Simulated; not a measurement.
System: CNiO, net charge 0, singlet state. SMILES: [O+]#[C-]->[Ni]

Atoms: Ni1, O2, C3. Bonds: Ni1-C3, O2-C3.

Optimised bond lengths (Å) and angles (degrees) at several levels: HF/def2-TZVP with the program; SVWN5/def2-TZVP with the program; r2SCAN/def2-TZVP with the program.

```
coordinate  HF/def2-TZVP  SVWN5/def2-TZVP  r2SCAN/def2-TZVP
----------  ------------  ---------------  ----------------
Ni1-C3                 ?            1.639             1.655
O2-C3                  ?            1.155             1.155
Ni1-C3-O2          180.0            180.0             180.0
```

### Question
What belongs in the gaps?

### Answer

- Ni1-C3, HF/def2-TZVP: 1.754
- O2-C3, HF/def2-TZVP: 1.111
